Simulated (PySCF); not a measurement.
EPR parameters of C5H8ClSi

Compound: C5H8ClSi (doublet state).
Z-matrix (Å and degrees, GFN2-xTB geometry), rows numbered from 1:
```
C 
C   1  1.3259
C   2  1.5139  1  128.31
C   3  1.5434  2  100.47  1  -178.57
C   4  1.5034  3  114.20  2   112.85
Cl  5  1.8045  4  111.52  3    69.10
Si  2  1.8763  1  138.34  3   177.95
H   1  1.0770  2  121.95  3  -179.47
H   1  1.0799  2  121.80  3     1.06
H   3  1.0905  2  111.55  1   -59.81
H   3  1.0904  2  112.29  1    61.36
H   4  1.0903  3  112.35  2  -122.34
H   5  1.0900  4  111.92  3   -49.14
H   5  1.0902  4  111.82  3  -172.69
H   7  1.4632  2  122.60  1    63.97
```

The hyperfine couplings belong to this conformer and change with its torsions.

The species is `C=C1C[C@H](CCl)[SiH]1` [radical].

Level of theory: PySCF, UKS B3LYP, pcH-1 on C Cl H Si, non-relativistic, mean-field spin-orbit, GIAO. Isolated species at its GFN2-xTB geometry (one conformer only). Couplings are sensitive to structure, and on GFN2-xTB geometries they can be far from those on DFT ones, by a factor of two or more for some ions and for spin on atoms past the first row. Stability of the SCF solution: not tested.

| Quantity | Value |
| --- | --- |
| g1, g2, g3 | 2.00236, 2.00291, 2.00442 |
| g_iso | 2.00323 |
| Form of g | rhombic: the two nearest values differ by 27 % of g3 − g1 |
| ⟨S²⟩ | 0.7553 (exact 0.7500) |
| Basis functions | 275 |

Isotropic coupling and dipolar principal values T1 to T3, in G (MHz turned into gauss with g_iso; 10 G = 1 mT):

```tsv
atom	isotope	a_iso	of which spin–orbit	T1	T2	T3	Mulliken spin population
C1	13C	3.6	0.0	-4.4	-4.1	8.4	0.16
C2	13C	0.7	0.0	-4.9	0.3	4.6	-0.07
C3	13C	4.5	0.0	-0.6	-0.4	1.0	0.01
C4	13C	2.9	0.0	-1.7	-1.4	3.1	0.01
C5	13C	11.8	0.0	-0.3	-0.3	0.6	0.00
Cl6	35Cl	1.0	0.0	-1.1	-1.0	2.1	0.01
Si7	29Si	-151.8	0.3	-57.4	28.2	29.3	0.86
H8	1H	-2.2	0.0	-1.3	-0.5	1.8	0.00
H9	1H	-2.2	0.0	-2.2	-0.4	2.5	0.00
H10	1H	-1.1	0.0	-0.4	-0.4	0.8	0.00
H11	1H	0.3	0.0	-0.5	-0.3	0.8	0.00
H12	1H	4.7	0.0	-1.4	-0.9	2.3	0.00
H13	1H	0.0	0.0	-0.9	-0.2	1.1	0.00
H14	1H	0.0	0.0	-0.6	-0.4	1.0	0.00
H15	1H	22.4	0.0	-3.1	0.5	2.6	0.02
```

The Mulliken spin populations are largest on Si7 (+0.86), C1 (+0.16) and C2 (-0.07). The positive populations add up to 1.08 and the negative ones to -0.08, together 2S = 1. The angles at Si7 add up to 317.4°, so it is pyramidal.

Under fast tumbling the dipolar parts average out, and these isotropic splittings remain (the largest six): 1 × 1H (H15, I = 1/2, 2 lines) with 2.24 mT, 1 × 1H (H12, I = 1/2, 2 lines) with 0.47 mT, 1 × 1H (H8, I = 1/2, 2 lines) with 0.22 mT, 1 × 1H (H9, I = 1/2, 2 lines) with 0.22 mT, 1 × 1H (H10, I = 1/2, 2 lines) with 0.11 mT and 1 × 35Cl (Cl6, I = 3/2, 4 lines) with 0.10 mT.

Main isotope only: 35Cl (natural samples also hold 24 % 37Cl, magnetic too, which adds its own pattern).

The 13C coupling of C5 (33.1 MHz) shows only in satellite lines or after enrichment, since that isotope makes up about 1.07 % of natural carbon.

The 29Si coupling of Si7 (-425.5 MHz) shows only in satellite lines or after enrichment, since that isotope makes up about 4.7 % of natural silicon.

The spin density at the nucleus, in bohr⁻³, is negative for H8 (-0.0014) and H9 (-0.0014), for instance. A restricted open-shell determinant has no negative spin density anywhere; here it arises because α and β orbitals differ (spin polarisation).

The PySCF run behind this (15 atoms in its input) took 72 s on one thread of Arm Neoverse V2, with a peak memory of 1.1 GiB. The host was shared with other jobs.
